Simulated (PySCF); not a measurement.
PySCF input (HF/def2-TZVPD):

```python
from pyscf import gto, scf, dft

mol = gto.M(
    atom='''
    B    -0.00000000   -0.00000000   -1.12599825
    Cl    0.00000000    0.00000000    0.46627717
    H    -0.00000000   -0.00000000   -2.29672064
    ''',
    basis='def2-tzvpd',
    charge=1,
    spin=0,
    verbose=4,
)

mf = scf.RHF(mol).density_fit(auxbasis='def2-universal-jkfit')
mf.conv_tol = 1e-9
mf.max_cycle = 100
mf.max_memory = 1500
mf.kernel()
if not mf.converged:
    mf = mf.newton()
    mf.kernel(mf.make_rdm1())
mf.analyze()
```

End of the output:

```
Extra cycle  E= -484.485652432831  delta_E= -1.59e-12  |g|= 3.89e-07  |ddm|= 2.77e-06
converged SCF energy = -484.485652432831
**** SCF Summaries ****
Total Energy =                        -484.485652432830989
Nuclear Repulsion Energy =              33.764855320128184
One-electron Energy =                 -728.314361984705442
Two-electron Energy =                  210.063854231746319
Two-electron Coulomb Energy =          241.605586318409365
DFT Exchange-Correlation Energy =      -31.541732086663046
HOMO-LUMO gap [eV] =                    16.365441726180336
**** MO energy ****
MO #1   energy= -105.166977772489  occ= 2
MO #2   energy= -10.8952184747934  occ= 2
MO #3   energy= -8.36172290553915  occ= 2
MO #4   energy= -8.36015460892952  occ= 2
MO #5   energy= -8.36015460892949  occ= 2
MO #6   energy= -8.03399849069037  occ= 2
MO #7   energy= -1.45350428988712  occ= 2
MO #8   energy= -0.972641966433539 occ= 2
MO #9   energy= -0.895011794830978 occ= 2
MO #10  energy= -0.796971982785687 occ= 2
MO #11  energy= -0.796971982785664 occ= 2
MO #12  energy= -0.195553087248628 occ= 0
MO #13  energy= -0.195553087248589 occ= 0
MO #14  energy= -0.112583540682731 occ= 0
MO #15  energy= -0.080546466614142 occ= 0
MO #16  energy= -0.0629366525603774 occ= 0
MO #17  energy= -0.0629366525603463 occ= 0
MO #18  energy= -0.0491428154855173 occ= 0
MO #19  energy= -0.00746292974452262 occ= 0
MO #20  energy= -0.00746292974448664 occ= 0
MO #21  energy= 0.00716457762774782 occ= 0
MO #22  energy= 0.0243582482307428 occ= 0
MO #23  energy= 0.0243582482307482 occ= 0
MO #24  energy= 0.0472896405771757 occ= 0
MO #25  energy= 0.0933098704857279 occ= 0
MO #26  energy= 0.102809527792122  occ= 0
MO #27  energy= 0.102809527792147  occ= 0
MO #28  energy= 0.107896662180059  occ= 0
MO #29  energy= 0.122949586797291  occ= 0
MO #30  energy= 0.122949586797303  occ= 0
MO #31  energy= 0.131575624425158  occ= 0
MO #32  energy= 0.131575624425192  occ= 0
MO #33  energy= 0.201054486820343  occ= 0
MO #34  energy= 0.262946332319256  occ= 0
MO #35  energy= 0.262946332319289  occ= 0
MO #36  energy= 0.297311423262144  occ= 0
MO #37  energy= 0.357874115014498  occ= 0
MO #38  energy= 0.380729731581679  occ= 0
MO #39  energy= 0.380729731581686  occ= 0
MO #40  energy= 0.43009556313521   occ= 0
MO #41  energy= 0.43009556313522   occ= 0
MO #42  energy= 0.443949804908456  occ= 0
MO #43  energy= 0.550245731113556  occ= 0
MO #44  energy= 0.550245731113616  occ= 0
MO #45  energy= 0.573239687035365  occ= 0
MO #46  energy= 0.573239687035412  occ= 0
MO #47  energy= 0.627045593592484  occ= 0
MO #48  energy= 0.697868931728884  occ= 0
MO #49  energy= 0.789811809044856  occ= 0
MO #50  energy= 0.789811809044879  occ= 0
MO #51  energy= 0.921249404669007  occ= 0
MO #52  energy= 0.921249404669037  occ= 0
MO #53  energy= 0.971047858347802  occ= 0
MO #54  energy= 1.04801861727066   occ= 0
MO #55  energy= 1.21403763481399   occ= 0
MO #56  energy= 1.28897930734583   occ= 0
MO #57  energy= 1.56813754929318   occ= 0
MO #58  energy= 1.5681375492932    occ= 0
MO #59  energy= 1.5879155909459    occ= 0
MO #60  energy= 1.58791559094593   occ= 0
MO #61  energy= 1.73356380335087   occ= 0
MO #62  energy= 1.73356380335088   occ= 0
MO #63  energy= 1.75601625991683   occ= 0
MO #64  energy= 1.75601625991688   occ= 0
MO #65  energy= 1.81103049627535   occ= 0
MO #66  energy= 1.81103049627536   occ= 0
MO #67  energy= 1.85160941095732   occ= 0
MO #68  energy= 1.95845249804335   occ= 0
MO #69  energy= 1.97855371847881   occ= 0
MO #70  energy= 1.97855371847887   occ= 0
MO #71  energy= 2.03887962027959   occ= 0
MO #72  energy= 2.0388796202796    occ= 0
MO #73  energy= 2.12425142464173   occ= 0
MO #74  energy= 2.12425142464177   occ= 0
MO #75  energy= 2.4000651862492    occ= 0
MO #76  energy= 2.426652893994     occ= 0
MO #77  energy= 2.42665289399404   occ= 0
MO #78  energy= 2.42910573897435   occ= 0
MO #79  energy= 2.42910573897437   occ= 0
MO #80  energy= 2.56211141157977   occ= 0
MO #81  energy= 2.56211141157979   occ= 0
MO #82  energy= 2.68265389732423   occ= 0
MO #83  energy= 3.02076125640761   occ= 0
MO #84  energy= 3.24262891084366   occ= 0
MO #85  energy= 3.24262891084369   occ= 0
MO #86  energy= 3.65596070775733   occ= 0
MO #87  energy= 3.98084787822231   occ= 0
MO #88  energy= 11.3246848865381   occ= 0
MO #89  energy= 11.3246848865382   occ= 0
MO #90  energy= 11.9666257667742   occ= 0
MO #91  energy= 15.0241358708343   occ= 0
MO #92  energy= 26.0794583418183   occ= 0
 ** Mulliken pop on meta-lowdin orthogonal AOs  **
 ** Mulliken pop  **
pop of  0 B 1s            1.99994
pop of  0 B 2s            0.91812
pop of  0 B 3s            0.01597
pop of  0 B 4s            0.00014
pop of  0 B 5s            0.00070
pop of  0 B 6s            0.00019
pop of  0 B 2px           0.25327
pop of  0 B 2py           0.25327
pop of  0 B 2pz           0.99967
pop of  0 B 3px           0.00463
pop of  0 B 3py           0.00463
pop of  0 B 3pz           0.01963
pop of  0 B 4px           0.00093
pop of  0 B 4py           0.00093
pop of  0 B 4pz           0.00087
pop of  0 B 3dxy          0.00000
pop of  0 B 3dyz          0.00492
pop of  0 B 3dz^2         0.00602
pop of  0 B 3dxz          0.00492
pop of  0 B 3dx2-y2       0.00000
pop of  0 B 4dxy          0.00000
pop of  0 B 4dyz          0.00039
pop of  0 B 4dz^2         0.00106
pop of  0 B 4dxz          0.00039
pop of  0 B 4dx2-y2       0.00000
pop of  0 B 5dxy          0.00000
pop of  0 B 5dyz          0.00172
pop of  0 B 5dz^2         0.00109
pop of  0 B 5dxz          0.00172
pop of  0 B 5dx2-y2       0.00000
pop of  0 B 4f-3          0.00000
pop of  0 B 4f-2          0.00000
pop of  0 B 4f-1          0.00108
pop of  0 B 4f+0          0.00545
pop of  0 B 4f+1          0.00108
pop of  0 B 4f+2          0.00000
pop of  0 B 4f+3          0.00000
pop of  1 Cl 1s           2.00000
pop of  1 Cl 2s           1.99994
pop of  1 Cl 3s           1.73366
pop of  1 Cl 4s           0.00585
pop of  1 Cl 5s           0.00072
pop of  1 Cl 6s           0.00036
pop of  1 Cl 2px          1.99999
pop of  1 Cl 2py          1.99999
pop of  1 Cl 2pz          1.99999
pop of  1 Cl 3px          1.71674
pop of  1 Cl 3py          1.71674
pop of  1 Cl 3pz          1.39632
pop of  1 Cl 4px          0.00504
pop of  1 Cl 4py          0.00504
pop of  1 Cl 4pz          0.01010
pop of  1 Cl 5px          0.00060
pop of  1 Cl 5py          0.00060
pop of  1 Cl 5pz          0.00132
pop of  1 Cl 6px          0.00001
pop of  1 Cl 6py          0.00001
pop of  1 Cl 6pz          0.00069
pop of  1 Cl 7px          0.00003
pop of  1 Cl 7py          0.00003
pop of  1 Cl 7pz          0.00035
pop of  1 Cl 3dxy         0.00000
pop of  1 Cl 3dyz         0.00848
pop of  1 Cl 3dz^2        0.02261
pop of  1 Cl 3dxz         0.00848
pop of  1 Cl 3dx2-y2      0.00000
pop of  1 Cl 4dxy         0.00000
pop of  1 Cl 4dyz         0.00002
pop of  1 Cl 4dz^2        0.00088
pop of  1 Cl 4dxz         0.00002
pop of  1 Cl 4dx2-y2      0.00000
pop of  1 Cl 5dxy         0.00000
pop of  1 Cl 5dyz         0.00015
pop of  1 Cl 5dz^2        0.00083
pop of  1 Cl 5dxz         0.00015
pop of  1 Cl 5dx2-y2      0.00000
pop of  1 Cl 4f-3         0.00000
pop of  1 Cl 4f-2         0.00000
pop of  1 Cl 4f-1         0.00056
pop of  1 Cl 4f+0         0.00131
pop of  1 Cl 4f+1         0.00056
pop of  1 Cl 4f+2         0.00000
pop of  1 Cl 4f+3         0.00000
pop of  2 H 1s            0.83303
pop of  2 H 2s            0.01524
pop of  2 H 3s            0.00314
pop of  2 H 2px           0.00074
pop of  2 H 2py           0.00074
pop of  2 H 2pz           0.00382
pop of  2 H 3px           0.00066
pop of  2 H 3py           0.00066
pop of  2 H 3pz           0.00098
 ** Mulliken atomic charges  **
charge of    0B =      0.49723
charge of    1Cl =      0.36180
charge of    2H =      0.14097

WARN: System has nonzero charge 1; the dipole moment is origin-dependent.
Location of origin: [0. 0. 0.]

Dipole moment(X, Y, Z, Debye):  0.00000,  0.00000, -3.50648
```
